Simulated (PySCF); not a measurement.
Where the electron goes

Compound: C4H5F3O.
Z-matrix (Å and degrees, GFN2-xTB geometry), rows numbered from 1:
```
F 
C   1  1.3348
F   2  1.3462  1  106.74
F   2  1.3368  1  107.29  3  -113.93
C   2  1.5293  1  112.84  3   121.51
C   5  1.5323  2  114.01  1   171.26
C   6  1.5333  5   84.50  2  -113.17
O   5  1.4176  2  112.23  1    68.54
H   5  1.0963  2  107.61  1   -56.31
H   6  1.0855  5  114.46  2   131.45
H   6  1.0866  5  114.97  2     2.49
H   7  1.0919  6  115.52  5   112.25
H   7  1.0914  6  116.02  5  -116.54
```

Computed, not measured: TDDFT PBE0/def2-SVPD, vertical, gas phase, core orbitals frozen in the response (PySCF).

Kohn–Sham orbitals with the atoms that hold most of them (Löwdin shares over 4%, at most four atoms; ? is withheld):

```csv
orbital,ε (eV),atoms
LUMO+2,1.12,"H9 12%, O8 12%, C7 12%, H12 11%"
LUMO+1,0.78,"O8 20%, C5 12%, C7 12%, C6 9%"
LUMO,?,"C6 17%, C7 15%, H10 13%, C5 9%"
HOMO,-8.07,?
HOMO-1,-9.58,?
HOMO-2,-10.20,"C6 26%, C7 21%, C5 20%, F1 7%"
HOMO-3,-11.25,"C6 32%, O8 15%, H10 14%, H11 12%"
```

Problem. Give the leading atoms of the HOMO.

Solution. O8 (bonded to 2 C) 56%; C7 (bonded to C, O and 2 H) 11%; C5 (bonded to 2 C, O and H) 7%; H12 (bonded to C) 6%. By element: oxygen 56%, carbon 18% or more, hydrogen 6% or more.

Problem. Give the leading atoms of the HOMO-1.

Solution. O8 (bonded to 2 C) 51%; C6 (bonded to 2 C and 2 H) 18%; C7 (bonded to C, O and 2 H) 12%; C5 (bonded to 2 C, O and H) 10%. By element: oxygen 51%, carbon 39% or more.

Problem. What is the LUMO energy, and the HOMO–LUMO gap?

Solution. ε(LUMO) = 0.58 eV; the gap is 8.65 eV (0.3179 hartree).

Problem. The HOMO–LUMO gap is 8.65 eV. Where does the response calculation put the lowest singlet, and from which orbitals?

Solution. S1 is at 7.23 eV (f = 0.0011), 1.42 eV below the gap, made of HOMO→LUMO+1 (77%), HOMO→LUMO (20%). Its leading pair isn't HOMO and LUMO; the energies of that pair differ by 8.85 eV. Without the coupling terms of the response equations the lowest excitation would equal the gap.

Problem. One configuration dominates each of S1 and S2. Which, and how do the shares of the two leading atoms of either orbital change from the occupied to the empty one?

Solution. 
- S1 (7.23 eV, f 0.0011), HOMO→LUMO+1 (77%): O8 56% → 20%, C7 11% → 12%, C5 7% → 12%
- S2 (7.49 eV, f 0.013), HOMO→LUMO (78%): O8 56% → at most 9%, C7 11% → 15%, C6 at most 6% → 17%

Without π bonds the low states may be Rydberg-like; a valence basis with one diffuse set may place them up to an eV too high.

The TDDFT PBE0/def2-SVPD run behind this (13 atoms in its input) took 27 s (wall time) on one thread of Arm Neoverse V2, with a peak memory of 0.82 GiB. The host was shared with other jobs.
